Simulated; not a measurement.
Results at the PBE0-D4/def2-TZVP geometry: HOMO energy (ωB97M-V/def2-TZVPP) -9.05 eV; HOMO energy (PBE0/def2-TZVPP) -7.07 eV; HOMO energy (PBE/def2-TZVPP) -6.12 eV.

Each molecule was computed in one conformer, which needn't be the lowest.

Question: Which molecule gave them?
A. `N[SiH2]OC=O`
B. `[NH2][Al]([Cl])[CH2][SiH3]`
C. `[SiH3]C[SiH2][SbH2]`
D. `N[C](=S)[ZnH]`

Answer: C. The others give `[NH2][Al]([Cl])[CH2][SiH3]`: -10.10, -7.70, -6.31; `N[SiH2]OC=O`: -10.35, -7.94, -6.39; `N[C](=S)[ZnH]`: -8.27, -6.17, -5.10.

Wall times of runs on species here: PBE0-D4/def2-TZVP vibrational analysis (2 runs), 43 s to 4.7 min each. They ran on 4 threads of Arm Neoverse V1 or Intel Xeon 6975P-C. Shared hosts; development build.
